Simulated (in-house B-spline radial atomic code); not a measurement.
RPA and G0W0 for Og IV (Og3+), [Rn] 5f14 6d10 7s2 7p3, highest spin, as one setting changes: the highest l of the empty states. Start: Hartree-Fock. A dash marks a level of low quasi-particle weight. Computed with an all-electron radial atomic-structure program (B-spline basis): all electrons, scalar-relativistic (spin-free one-electron X2C), finite nucleus, each spin shell either full or empty, empty states to the listed l with an (l + 1/2)⁻⁴ tail; G0W0 by contour deformation at full frequency.

The configuration is carried over from the isoelectronic series.

Without the two-electron picture change, the correlation of inner shells comes somewhat too large for so heavy an element.

Spin-orbit coupling, left out, splits p levels strongly here.

```tsv
highest l of the empty states	RPA summed (Eh)	RPA extrapolated (Eh)	G0W0 level (eV)
5	-8.9998	-10.96	7p up -38.57
6	-9.7384	-11.007	7p up -38.60
7	?	?	?
8	?	?	?
9	-10.527	-10.912	7p up -38.58
10	-10.616	-10.886	7p up -38.58
11	-10.673	-10.865	7p up -38.58
```

What belongs in the row for 8?

RPA summed (Eh): -10.384; RPA extrapolated (Eh): -10.949; G0W0 level (eV): 7p up -38.58.

What belongs in the row for 7?

RPA summed (Eh): -10.146; RPA extrapolated (Eh): -10.98; G0W0 level (eV): 7p up -38.59.

Cost: 7 timed runs behind this needed 14 to 29 s of wall time each (median 22 s), on one thread (processor not recorded).
